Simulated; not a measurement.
Species: Np IV. Configuration: [Rn] 5f3 7s1 (not the ground configuration).

Calculated with a radial shooting solver on a logarithmic mesh with Libxc functionals: Dirac Kohn-Sham, BLYP, spin-unpolarised, spherical densities, finite nucleus; open shells fill j = l - 1/2 first; Fermi nuclear charge, rms radius 5.7436 fm.

Energy parts (eV):
| part | energy |
|---|---|
| total | -785314.69 |
| kinetic | 965987.03 |
| electron-nucleus | -2027743.93 |
| Hartree | 289732.33 |
| exchange-correlation | -13290.12 |

Orbitals (lengths in bohr, moments of r in powers of bohr):
| orbital | occ. | eigenvalue (eV) | <1/r> | <r> | <r^4> |
|---|---|---|---|---|---|
| 1s1/2 | 2 | -118774.1 | 124.8 | 0.01344 | 1.853e-07 |
| 2s1/2 | 2 | -22300.76 | 31.65 | 0.05562 | 0.00002500 |
| 2p1/2 | 2 | -21537.61 | 31.64 | 0.04494 | 0.00001422 |
| 2p3/2 | 4 | -17498.09 | 23.08 | 0.05530 | 0.00002734 |
| 3s1/2 | 2 | -5672.524 | 11.51 | 0.1448 | 0.0008884 |
| 3p1/2 | 2 | -5319.809 | 11.42 | 0.1359 | 0.0007505 |
| 3p3/2 | 4 | -4386.498 | 9.158 | 0.1545 | 0.001208 |
| 3d3/2 | 4 | -3820.768 | 9.062 | 0.1332 | 0.0007625 |
| 3d5/2 | 6 | -3632.465 | 8.610 | 0.1387 | 0.0008734 |
| 4s1/2 | 2 | -1477.267 | 4.935 | 0.3146 | 0.01794 |
| 4p1/2 | 2 | -1316.760 | 4.828 | 0.3126 | 0.01819 |
| 4p3/2 | 4 | -1072.062 | 4.049 | 0.3493 | 0.02801 |
| 4d3/2 | 4 | -814.6059 | 3.870 | 0.3456 | 0.02922 |
| 4d5/2 | 6 | -769.7364 | 3.712 | 0.3566 | 0.03291 |
| 4f5/2 | 6 | -431.2154 | 3.449 | 0.3448 | 0.03447 |
| 4f7/2 | 8 | -419.4113 | 3.389 | 0.3502 | 0.03651 |
| 5s1/2 | 2 | -353.4742 | 2.199 | 0.6534 | 0.3192 |
| 5p1/2 | 2 | -290.4107 | 2.088 | 0.6784 | 0.3809 |
| 5p3/2 | 4 | -231.5423 | 1.799 | 0.7572 | 0.5907 |
| 5d3/2 | 4 | -138.6102 | 1.580 | 0.8441 | 0.9836 |
| 5d5/2 | 6 | -129.8097 | 1.520 | 0.8716 | 1.120 |
| 5f5/2 | 3 | -32.5855 | 1.027 | 1.280 | 7.384 |
| 5f7/2 | 0 | -31.5017 | 1.004 | 1.309 | 8.104 |
| 6s1/2 | 2 | -77.2802 | 0.9432 | 1.417 | 7.100 |
| 6p1/2 | 2 | -58.3368 | 0.8449 | 1.565 | 10.88 |
| 6p3/2 | 4 | -47.8675 | 0.7295 | 1.772 | 17.89 |
| 7s1/2 | 1 | -24.0832 | 0.4057 | 3.150 | 167.4 |

The highest occupied level is 7s1/2 at -24.083 eV. The configuration is held as typed, so some empty levels lie below it. The electron density at the nucleus is 6.758e+06 e/bohr^3. The density falls to 0.001 e/bohr^3 at r = 4.18 bohr.

Time and hardware: the run behind this took 0.21 s of wall time on one thread (processor not recorded).
